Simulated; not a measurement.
(Et2Ga-mu-NMe2)2 (C12H32Ga2N2), 48 atoms. Hardware: 2 threads of AMD EPYC 7R13 on a shared host and a share (18 GiB) of an NVIDIA H100 80GB HBM3.

The 6-31G sets use Cartesian d functions. Correlated methods freeze 32 core orbitals; core or outer-core shells of Ga are correlated, in sets that lack core-valence functions. Single mean-field runs in def2-SVP, def2-TZVP are fitted with def2-universal-jkfit.

Task: How many basis functions does each of these runs have, and roughly what does it cost? PBE0-D4/def2-TZVP, charge 0 triplet at the geometry of the charge 0 singlet, energy; PBE0-D4/def2-TZVP, charge 0 singlet, energy, from earlier orbitals; PBE-D4/def2-SVP, charge 0 singlet, energy, from earlier orbitals; LC-ωPBE/def2-TZVP, charge 1 doublet at the geometry of the charge 0 singlet, energy, from earlier orbitals; HF/def2-TZVP, charge 0 singlet, energy, from earlier orbitals; RPA@PBE/def2-SVP, charge 0 singlet, energy, from earlier orbitals; r2SCAN-D4/def2-TZVP, charge 0 singlet, energy, from earlier orbitals; HF/6-31G, charge 0 singlet, energy; r2SCAN-D4/def2-SVP, charge 0 singlet, relaxation, 4 steps; r2SCAN-D4/def2-TZVP, charge 0 triplet at the geometry of the charge 0 singlet, energy, from earlier orbitals; PBE-D4/def2-TZVP, charge 0 triplet at the geometry of the charge 0 singlet, energy, from earlier orbitals; PBE0-D4/def2-SVP, charge 0 singlet, energy, from earlier orbitals.

Result: Other jobs shared the machine, so times can vary by a factor of up to 3.

```json
{"run": "PBE-D4/def2-SVP, charge 0 singlet, energy, from earlier orbitals", "functions": "420", "fitting or Cholesky vectors": "2162", "wall time": "7 s", "peak host memory (GiB)": "0.82"}
{"run": "HF/6-31G, charge 0 singlet, energy", "functions": "248", "fitting or Cholesky vectors": "3312", "wall time": "7.5 s", "peak host memory (GiB)": "0.91"}
{"run": "PBE0-D4/def2-SVP, charge 0 singlet, energy, from earlier orbitals", "functions": "420", "fitting or Cholesky vectors": "2162", "wall time": "8.5 s", "peak host memory (GiB)": "0.83"}
{"run": "HF/def2-TZVP, charge 0 singlet, energy, from earlier orbitals", "functions": "722", "fitting or Cholesky vectors": "2162", "wall time": "9.5 s", "peak host memory (GiB)": "0.97"}
{"run": "r2SCAN-D4/def2-TZVP, charge 0 singlet, energy, from earlier orbitals", "functions": "722", "fitting or Cholesky vectors": "2162", "wall time": "10 s", "peak host memory (GiB)": "1.1"}
{"run": "PBE0-D4/def2-TZVP, charge 0 singlet, energy, from earlier orbitals", "functions": "722", "fitting or Cholesky vectors": "2162", "wall time": "11 s", "peak host memory (GiB)": "0.99"}
{"run": "RPA@PBE/def2-SVP, charge 0 singlet, energy, from earlier orbitals", "functions": "420", "fitting or Cholesky vectors": "4348", "wall time": "21 s", "peak host memory (GiB)": "2.4"}
{"run": "LC-ωPBE/def2-TZVP, charge 1 doublet at the geometry of the charge 0 singlet, energy, from earlier orbitals", "functions": "722", "fitting or Cholesky vectors": "2162", "wall time": "23 s", "peak host memory (GiB)": "1.4"}
{"run": "r2SCAN-D4/def2-SVP, charge 0 singlet, relaxation, 4 steps", "functions": "420", "fitting or Cholesky vectors": "2162", "wall time": "29 s", "peak host memory (GiB)": "0.88"}
{"run": "r2SCAN-D4/def2-TZVP, charge 0 triplet at the geometry of the charge 0 singlet, energy, from earlier orbitals", "functions": "722", "fitting or Cholesky vectors": "2162", "wall time": "32 s", "peak host memory (GiB)": "1.5"}
{"run": "PBE0-D4/def2-TZVP, charge 0 triplet at the geometry of the charge 0 singlet, energy", "functions": "722", "fitting or Cholesky vectors": "2162", "wall time": "32 s", "peak host memory (GiB)": "1.4"}
{"run": "PBE-D4/def2-TZVP, charge 0 triplet at the geometry of the charge 0 singlet, energy, from earlier orbitals", "functions": "722", "fitting or Cholesky vectors": "2162", "wall time": "41 s", "peak host memory (GiB)": "1.3"}
```
